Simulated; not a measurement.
## Nudged elastic band run: CH5F3Si

Input file:

```yaml
crystal:
  periodic: [false, false, false]
  atoms:
    - { symbol: Si, position_ang: [-0.438369, -2.109777, -0.831414] }
    - { symbol: H, position_ang: [0.7879, -1.807298, -0.121531] }
    - { symbol: F, position_ang: [-0.133394, -2.718214, -2.260358] }
    - { symbol: F, position_ang: [-1.316112, -3.155925, -0.031288] }
    - { symbol: F, position_ang: [-1.31252, -0.804721, -1.039044] }
    - { symbol: H, position_ang: [1.463187, 2.198652, 0.386639] }
    - { symbol: C, position_ang: [0.48263, 2.117787, 0.856304] }
    - { symbol: H, position_ang: [0.596491, 1.726187, 1.867427] }
    - { symbol: H, position_ang: [-0.15, 1.449097, 0.272491] }
    - { symbol: H, position_ang: [0.020287, 3.104213, 0.900773] }
magnetization:
  spin_polarized: true
basis:
  gaussian: { orbitals: def2-SVP }
hamiltonian:
  xc: hf
neb:
  order_check: false
  images: 5
  f_tol: 0.05
  max_iterations: 60
  final_atoms:
    - { symbol: Si, position_ang: [-0.92267288, -0.64152535, -0.33682976] }
    - { symbol: H, position_ang: [3.03309201, -0.47167189, -0.44575688] }
    - { symbol: F, position_ang: [0.40397296, -1.05225549, -1.11086091] }
    - { symbol: F, position_ang: [-1.26633136, -1.83926718, 0.64778629] }
    - { symbol: F, position_ang: [-2.08466408, -0.58586244, -1.41792579] }
    - { symbol: H, position_ang: [3.64633094, -0.21774241, -0.1025561] }
    - { symbol: C, position_ang: [-0.73224245, 0.95248468, 0.55255746] }
    - { symbol: H, position_ang: [0.0460009, 0.8762002, 1.31402805] }
    - { symbol: H, position_ang: [-1.6668747, 1.23208867, 1.04213999] }
    - { symbol: H, position_ang: [-0.45651135, 1.74755221, -0.14258335] }
  initial_path:
    images:
      - { positions_ang: [[-0.438369, -2.109777, -0.831414], [0.7879, -1.807298, -0.121531], [-0.133394, -2.718214, -2.260358], [-1.316112, -3.155925, -0.031288], [-1.31252, -0.804721, -1.039044], [1.463187, 2.198652, 0.386639], [0.48263, 2.117787, 0.856304], [0.596491, 1.726187, 1.867427], [-0.15, 1.449097, 0.272491], [0.020287, 3.104213, 0.900773]] }
      - { positions_ang: [[-0.41349633, -1.68990546, -0.70853157], [0.99002573, -1.48896106, -0.01424144], [0.02242643, -2.17138685, -2.128945], [-1.07031021, -2.76724018, 0.1843955], [-1.50034548, -0.77266073, -1.01643234], [1.28814651, 1.46751377, 0.37181336], [0.33331744, 1.77346013, 0.71228285], [0.4726438, 1.50350495, 1.74354448], [-0.39716764, 1.51837479, 0.28950908], [0.27485975, 2.62730163, 0.56660407]] }
      - { positions_ang: [[-0.38862365, -1.27003391, -0.58564914], [1.19215146, -1.17062412, 0.09304813], [0.17824686, -1.62455969, -1.997532], [-0.82450842, -2.37855536, 0.40007899], [-1.68817096, -0.74060047, -0.99382067], [1.11310602, 0.73637554, 0.35698773], [0.18400488, 1.42913326, 0.56826171], [0.34879661, 1.28082291, 1.61966195], [-0.64433529, 1.58765258, 0.30652717], [0.5294325, 2.15039027, 0.23243514]] }
      - { positions_ang: [[-0.36375098, -0.85016237, -0.46276671], [1.39427718, -0.85228719, 0.20033769], [0.3340673, -1.07773254, -1.866119], [-0.57870663, -1.98987054, 0.61576249], [-1.87599645, -0.7085402, -0.97120901], [0.93806553, 0.00523731, 0.34216209], [0.03469232, 1.08480639, 0.42424056], [0.22494941, 1.05814086, 1.49577943], [-0.89150293, 1.65693037, 0.32354525], [0.78400525, 1.6734789, -0.10173379]] }
      - { positions_ang: [[-0.55005828, -0.7806167, -0.42078773], [1.94054879, -0.72541542, -0.01502716], [0.35736918, -1.06924019, -1.61436631], [-0.80791488, -1.93966942, 0.62643709], [-1.94555232, -0.66764761, -1.1201146], [1.84082067, -0.06908926, 0.19392269], [-0.2209526, 1.04069915, 0.46701286], [0.16529991, 0.99749397, 1.43519564], [-1.14996019, 1.51531647, 0.56307683], [0.37049972, 1.69817, -0.11535031]] }
      - { positions_ang: [[-0.73636558, -0.71107102, -0.37880875], [2.4868204, -0.59854365, -0.23039202], [0.38067107, -1.06074784, -1.36261361], [-1.03712312, -1.8894683, 0.63711169], [-2.0151082, -0.62675503, -1.2690202], [2.74357581, -0.14341584, 0.0456833], [-0.47659752, 0.99659191, 0.50978516], [0.1056504, 0.93684708, 1.37461184], [-1.40841745, 1.37370257, 0.80260841], [-0.04300581, 1.72286111, -0.12896683]] }
      - { positions_ang: [[-0.92267288, -0.64152535, -0.33682976], [3.03309201, -0.47167189, -0.44575688], [0.40397296, -1.05225549, -1.11086091], [-1.26633136, -1.83926718, 0.64778629], [-2.08466408, -0.58586244, -1.41792579], [3.64633094, -0.21774241, -0.1025561], [-0.73224245, 0.95248468, 0.55255746], [0.0460009, 0.8762002, 1.31402805], [-1.6668747, 1.23208867, 1.04213999], [-0.45651135, 1.74755221, -0.14258335]] }
```

Run as:

```bash
$ dft run input.yaml --threads 2 --pin off --max-ram 3072MiB --backend cpu --events-out ev --progress --plain --runs-dir out
```

Output, in part (warnings, iteration lines, the closing report on the highest movable image, with atoms numbered from 0):

```
NEB end point (image 0): max|allowed force component| = 2.418e-2 eV/Å (the criterion of neb.relax_end_points is 1.000e-2)
NEB end point (image 6): max|allowed force component| = 9.628e-3 eV/Å (the criterion of neb.relax_end_points is 1.000e-2)
NEB iter   1: max|band force component| = 1.465e1 eV/Å  barrier→ = 6.5463 eV  barrier← = 6.2151 eV  Δτ_max = 0.2000 Å  (267 SCF iters)
NEB iter   2: max|band force component| = 3.231e0 eV/Å  barrier→ = 4.3504 eV  barrier← = 4.0191 eV  Δτ_max = 0.2000 Å  (178 SCF iters)
NEB iter   3: max|band force component| = 1.436e0 eV/Å  barrier→ = 4.2372 eV  barrier← = 3.9060 eV  Δτ_max = 0.2000 Å  (171 SCF iters)
NEB iter   4: max|band force component| = 8.270e-1 eV/Å  barrier→ = 3.9461 eV  barrier← = 3.6148 eV  Δτ_max = 0.2000 Å  (175 SCF iters)
NEB iter   5: max|band force component| = 5.170e-1 eV/Å  barrier→ = 3.6322 eV  barrier← = 3.3010 eV  Δτ_max = 0.1992 Å  (176 SCF iters)
NEB iter   6: max|band force component| = 5.481e-1 eV/Å  barrier→ = 3.2934 eV  barrier← = 2.9621 eV  Δτ_max = 0.2000 Å  (169 SCF iters)
NEB iter   7: max|band force component| = 5.306e-1 eV/Å  barrier→ = 3.1229 eV  barrier← = 2.7916 eV  Δτ_max = 0.1000 Å  (175 SCF iters)
NEB iter   8: max|band force component| = 1.510e0 eV/Å  barrier→ = 3.1324 eV  barrier← = 2.8012 eV  CI = image 3  Δτ_max = 0.1990 Å  (172 SCF iters)
NEB iter   9: max|band force component| = 1.534e0 eV/Å  barrier→ = 3.1200 eV  barrier← = 2.7887 eV  CI = image 3  Δτ_max = 0.1982 Å  (170 SCF iters)
NEB iter  10: max|band force component| = 1.907e0 eV/Å  barrier→ = 3.4380 eV  barrier← = 3.1067 eV  CI = image 3  Δτ_max = 0.2000 Å  (174 SCF iters)
NEB iter  11: max|band force component| = 1.710e0 eV/Å  barrier→ = 4.4636 eV  barrier← = 4.1324 eV  CI = image 3  Δτ_max = 0.1998 Å  (181 SCF iters)
NEB iter  12: max|band force component| = 2.295e0 eV/Å  barrier→ = 4.4616 eV  barrier← = 4.1303 eV  CI = image 3  Δτ_max = 0.1000 Å  (180 SCF iters)
NEB iter  13: max|band force component| = 1.008e0 eV/Å  barrier→ = 4.4495 eV  barrier← = 4.1182 eV  CI = image 3  Δτ_max = 0.1513 Å  (173 SCF iters)
NEB iter  14: max|band force component| = 3.670e-1 eV/Å  barrier→ = 4.3863 eV  barrier← = 4.0550 eV  CI = image 3  Δτ_max = 0.1179 Å  (174 SCF iters)
NEB iter  15: max|band force component| = 1.544e-1 eV/Å  barrier→ = 4.3694 eV  barrier← = 4.0381 eV  CI = image 3  Δτ_max = 0.1766 Å  (184 SCF iters)
NEB iter  16: max|band force component| = 1.516e-1 eV/Å  barrier→ = 4.3568 eV  barrier← = 4.0255 eV  CI = image 3  Δτ_max = 0.1997 Å  (181 SCF iters)
NEB iter  17: max|band force component| = 1.907e-1 eV/Å  barrier→ = 4.3207 eV  barrier← = 3.9894 eV  CI = image 3  Δτ_max = 0.1003 Å  (177 SCF iters)
NEB iter  18: max|band force component| = 2.473e-1 eV/Å  barrier→ = 4.2983 eV  barrier← = 3.9671 eV  CI = image 3  Δτ_max = 0.1002 Å  (179 SCF iters)
NEB iter  19: max|band force component| = 2.112e-1 eV/Å  barrier→ = 4.2801 eV  barrier← = 3.9489 eV  CI = image 3  Δτ_max = 0.1002 Å  (183 SCF iters)
NEB iter  20: max|band force component| = 1.887e-1 eV/Å  barrier→ = 4.2656 eV  barrier← = 3.9343 eV  CI = image 3  Δτ_max = 0.1000 Å  (176 SCF iters)
NEB iter  21: max|band force component| = 1.413e-1 eV/Å  barrier→ = 4.2575 eV  barrier← = 3.9262 eV  CI = image 3  Δτ_max = 0.1000 Å  (171 SCF iters)
NEB iter  22: max|band force component| = 1.422e-1 eV/Å  barrier→ = 4.2543 eV  barrier← = 3.9230 eV  CI = image 3  Δτ_max = 0.1000 Å  (182 SCF iters)
NEB iter  23: max|band force component| = 1.352e-1 eV/Å  barrier→ = 4.2439 eV  barrier← = 3.9126 eV  CI = image 3  Δτ_max = 0.1000 Å  (177 SCF iters)
NEB iter  24: max|band force component| = 1.523e-1 eV/Å  barrier→ = 4.2263 eV  barrier← = 3.8950 eV  CI = image 3  Δτ_max = 0.1000 Å  (183 SCF iters)
NEB iter  25: max|band force component| = 1.438e-1 eV/Å  barrier→ = 4.2075 eV  barrier← = 3.8762 eV  CI = image 3  Δτ_max = 0.0982 Å  (179 SCF iters)
NEB iter  26: max|band force component| = 1.362e-1 eV/Å  barrier→ = 4.1927 eV  barrier← = 3.8614 eV  CI = image 3  Δτ_max = 0.1047 Å  (166 SCF iters)
NEB iter  27: max|band force component| = 1.155e-1 eV/Å  barrier→ = 4.1793 eV  barrier← = 3.8481 eV  CI = image 3  Δτ_max = 0.0921 Å  (173 SCF iters)
NEB iter  28: max|band force component| = 1.158e-1 eV/Å  barrier→ = 4.1660 eV  barrier← = 3.8347 eV  CI = image 3  Δτ_max = 0.1116 Å  (167 SCF iters)
NEB iter  29: max|band force component| = 1.239e-1 eV/Å  barrier→ = 4.1580 eV  barrier← = 3.8267 eV  CI = image 3  Δτ_max = 0.0556 Å  (173 SCF iters)
NEB iter  30: max|band force component| = 9.697e-2 eV/Å  barrier→ = 4.1534 eV  barrier← = 3.8222 eV  CI = image 3  Δτ_max = 0.0556 Å  (165 SCF iters)
NEB iter  31: max|band force component| = 9.249e-2 eV/Å  barrier→ = 4.1513 eV  barrier← = 3.8200 eV  CI = image 3  Δτ_max = 0.0558 Å  (171 SCF iters)
NEB iter  32: max|band force component| = 8.040e-2 eV/Å  barrier→ = 4.1485 eV  barrier← = 3.8172 eV  CI = image 3  Δτ_max = 0.0560 Å  (181 SCF iters)
NEB iter  33: max|band force component| = 7.257e-2 eV/Å  barrier→ = 4.1471 eV  barrier← = 3.8159 eV  CI = image 3  Δτ_max = 0.1120 Å  (180 SCF iters)
NEB iter  34: max|band force component| = 7.722e-2 eV/Å  barrier→ = 4.1471 eV  barrier← = 3.8159 eV  CI = image 3  Δτ_max = 0.1100 Å  (168 SCF iters)
NEB iter  35: max|band force component| = 7.530e-2 eV/Å  barrier→ = 4.1472 eV  barrier← = 3.8159 eV  CI = image 3  Δτ_max = 0.0558 Å  (171 SCF iters)
NEB iter  36: max|band force component| = 4.834e-2 eV/Å  barrier→ = 4.1471 eV  barrier← = 3.8158 eV  CI = image 3  Δτ_max = 0.0000 Å  (362 SCF iters)
Total energy: -17080.69180527 eV, -627.7038461350 hartree
Atom 0 at    -0.219744    -0.853002    -0.360650 Å, force    -0.003932     0.003019    -0.001661 eV/Å
Atom 1 at     1.413081    -0.872256    -0.172746 Å, force     0.000113     0.007919    -0.001469 eV/Å
Atom 2 at     0.009696    -1.055290    -1.925206 Å, force     0.000202     0.000567     0.007883 eV/Å
Atom 3 at    -0.298280    -2.072531     0.662857 Å, force     0.000860    -0.000703    -0.000016 eV/Å
Atom 4 at    -1.797441    -0.536890    -0.423498 Å, force    -0.001288    -0.000343    -0.002151 eV/Å
Atom 5 at     0.948282     0.090704     0.148086 Å, force     0.003391    -0.008568    -0.000296 eV/Å
Atom 6 at     0.033423     1.070200     0.423490 Å, force    -0.001221    -0.002025     0.000681 eV/Å
Atom 7 at    -0.621135     1.004318     1.291616 Å, force    -0.000086    -0.001245    -0.001535 eV/Å
Atom 8 at    -0.427208     1.655526    -0.371171 Å, force     0.000949     0.000896    -0.000595 eV/Å
Atom 9 at     0.959426     1.569222     0.727221 Å, force     0.001011     0.000484    -0.000842 eV/Å
Dipole moment:     0.409960     0.657978     0.306834 e Å
```

The forces met the threshold. The profile has 2 maxima (images 3, 5) with wells between them (image 4): this band takes more than one step, which may be the mechanism or a detour left from its start path. Neighbouring images differ by up to 3.9 eV, so the band resolves the path poorly. A vibrational analysis at the climbing image gives one clearly imaginary mode, 1845i cm⁻¹: a first-order saddle point. The orbitals stay closed-shell, which can raise the energy where a bond breaks towards radicals; this wasn't checked here.

Final band (atoms are numbered from 1 in the order of the input):

| image | path coordinate (Å) | energy (kcal/mol) | Si1–H2 (Å) | H6–C7 (Å) | Si1–C7 (Å) |
| --- | --- | --- | --- | --- | --- |
| 0 | 0.00 | 0.0 | 1.45 | 1.09 | 4.64 |
| 1 | 2.11 | 0.2 | 1.45 | 1.09 | 4.37 |
| 2 | 4.23 | 5.1 | 1.44 | 1.09 | 3.42 |
| 3 | 6.34 | 95.6 | 1.64 | 1.37 | 2.09 |
| 4 | 9.92 | 7.7 | 3.82 | 4.59 | 1.84 |
| 5 | 13.51 | 8.7 | 6.08 | 6.91 | 1.84 |
| 6 | 17.10 | 7.6 | 3.96 | 4.58 | 1.84 |

The run took 2.2 min on 2 threads of Intel(R) Xeon(R) 6975P-C (Granite Rapids), on a shared host, peak memory 0.28 GiB.
